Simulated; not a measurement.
`C[O][Sn]([OH])([F])[Cl]` + `CNC` → `C[O][Sn]([F])([Cl])[N](C)C` + H₂O  (ligand exchange at the Sn–O bond)

Program: an electronic-structure code. Geometries: PBE0-D4/def2-TZVP. ΔE: electronic, gas phase. CBS: MP2 limit from def2 TZ/QZ plus the TZ coupled-cluster correction, frozen cores. This one scheme is used for every species. DFT in def2-TZVPP. HSE06 is defined as in plane-wave codes. def2 core potentials past Kr. For Sn outer-core shells are correlated without core-valence functions, which leaves a few kJ/mol of doubt a bond. Each species was taken in one conformer, which may not be the lowest.

`C[O][Sn]([OH])([F])[Cl]`:

Cartesian coordinates in Å:
```
C 1.319 -1.176 -0.224
O 1.115 0.217 -0.389
Sn -0.523 1.043 0.188
O -2.005 0.396 -0.872
F -0.288 2.898 -0.117
Cl -0.948 0.749 2.429
H 0.596 -1.768 -0.796
H 1.273 -1.478 0.828
H 2.320 -1.398 -0.600
H -2.860 0.518 -0.448
```

`CNC`:

Z-matrix (Å, degrees):
```
C
N 1 1.445
H 1 1.094 2 109.4
H 1 1.092 2 110.0 3 117.9
H 1 1.104 2 114.0 3 -120.2
C 2 1.445 1 112.8 3 65.3
H 2 1.011 1 109.8 3 -171.9
H 6 1.104 2 114.0 1 54.9
H 6 1.094 2 109.4 1 -65.3
H 6 1.092 2 110.0 1 176.8
```

`C[O][Sn]([F])([Cl])[N](C)C`:

```xyz
17

C     1.484    1.177   -2.192
O     0.111    1.278   -1.869
Sn   -0.794   -0.206   -1.019
F    -2.638    0.248   -1.221
Cl   -0.456   -2.184   -2.150
N    -0.206   -0.407    0.870
C    -0.215    0.779    1.700
C    -0.513   -1.624    1.589
H     1.681    0.369   -2.905
H     2.109    1.019   -1.305
H     1.780    2.121   -2.655
H     0.032    1.666    1.112
H    -1.182    0.953    2.194
H     0.546    0.680    2.484
H     0.241   -1.783    2.370
H    -0.481   -2.487    0.922
H    -1.498   -1.599    2.077
```

H₂O:

Cartesian coordinates in Å:
```
O -0.320 0.222 -0.003
H 0.589 0.508 0.115
H -0.270 -0.730 -0.112
```

```
         level  ΔE (kcal/mol)
      HSE06-D4            3.5
          BLYP            7.9
        r2SCAN            5.5
MP2/def2-QZVPP            1.1
```

**Question.** What does CCSD(T)/CBS give? (Best estimate.)

**Answer.** The program gave: +1.9 kcal/mol. The listed levels differ from it by 1.6, 6.0, 3.6, -0.8 kcal/mol.

Largest T1 diagnostic among the species: 0.014.

In def2-TZVPP, CCSD(T) changes the Hartree–Fock value by −6.0 kcal/mol (the triples alone add −0.8 kcal/mol) and MP2 changes it by −7.1 kcal/mol. From BLYP to BHLYP (50 % exact exchange), in def2-TZVPP and without D4, ΔE moves by −1.0 kcal/mol.

CCSD(T)/CBS has its own doubt, a few kJ/mol and more with outer-core shells, so smaller differences from it don't rank the levels.

Wall times of runs on species here (3 to 17 atoms): CCSD(T)/def2-QZVPP single point, 1.4 s on 2 threads; MP2/def2-QZVPP single point (3 runs), 3.2 to 12 s each on 2 to 3 threads, plus one NVIDIA H100 GPU for 2 of the runs; CCSD(T)/def2-TZVPP single point (4 runs), 0.3 to 26 s each on 2 to 3 threads, plus one NVIDIA H100 GPU for 2 of the runs; PBE0-D4/def2-TZVP vibrational analysis (3 runs), 0.8 to 67 s each on 2 threads, plus one NVIDIA H100 GPU for one of the runs. The processor was AMD EPYC 7R13 (where recorded). Some hosts and some GPUs were shared, so the times are rough. The program was a development build.
